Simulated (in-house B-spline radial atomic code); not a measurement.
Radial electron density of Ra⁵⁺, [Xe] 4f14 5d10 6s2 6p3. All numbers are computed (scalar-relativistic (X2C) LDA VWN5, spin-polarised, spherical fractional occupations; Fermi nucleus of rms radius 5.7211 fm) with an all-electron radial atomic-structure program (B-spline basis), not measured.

One-electron X2C: radii and densities carry no picture-change correction, so inner-shell <1/r> comes out high (for 1s by about 2 % at Z = 33, 5 % at 54, 10 % at 75, 30 % at 118) and <r> low.

Columns: r (bohr), 4πr²n(r) (electrons per bohr), bar.

```
0.000227    4.846 #
0.000283    6.449 ##
0.000352    8.502 ##
0.000438    11.15 ###
0.000545    14.54 ####
0.000678    18.86 #####
0.000843    24.29 ######
 0.00105    31.12 ########
 0.00131    39.59 ##########
 0.00162    49.37 #############
 0.00202    61.28 ################
 0.00252    74.84 ###################
 0.00313    89.21 #######################
 0.00389    103.8 ###########################
 0.00485    117.2 ##############################
 0.00603    127.4 #################################
  0.0075    132.5 ##################################
 0.00933    131.3 ##################################
  0.0116    124.4 ################################
  0.0145      115 ##############################
   0.018    109.8 ############################
  0.0224    115.3 ##############################
  0.0278    133.2 ##################################
  0.0346    156.8 ########################################
  0.0431    170.4 ############################################
  0.0536    162.3 ##########################################
  0.0667    141.5 #####################################
   0.083    133.9 ###################################
   0.103      150 #######################################
   0.129    161.8 ##########################################
    0.16    137.7 ####################################
   0.199      102 ##########################
   0.248    99.69 ##########################
   0.308    113.6 #############################
   0.383    97.43 #########################
   0.477    60.01 ###############
   0.593    38.65 ##########
   0.738    32.93 #########
   0.919    25.32 #######
    1.14    15.42 ####
    1.42    8.741 ##
    1.77    5.098 #
     2.2    2.465 #
    2.74   0.7595 
    3.41   0.1282 
    4.24  0.01042 
    5.28 0.0003374 
    6.57 3.705e-06
```

On this grid the curve has 4 maxima, near 0.0075, 0.0431, 0.129, 0.308 bohr.

The 6p up radial function P(r) = rR(r), positive near the nucleus:

```csv
r (bohr),P
0.000438,0.0008941
0.000678,0.001611
0.00105,0.002952
0.00162,0.005465
0.00252,0.01035
0.00389,0.01938
0.00603,0.03601
0.00933,0.06421
0.0145,0.1066
0.0224,0.1522
0.0346,0.1623
0.0536,0.06767
0.083,-0.1355
0.129,-0.2107
0.199,0.09775
0.308,0.3047
0.477,-0.1981
0.738,-0.4323
1.14,0.3579
1.77,0.8829
2.74,0.4468
4.24,0.05684
6.57,0.001104
```

The calculation behind this took 0.77 s on one thread (processor not recorded).
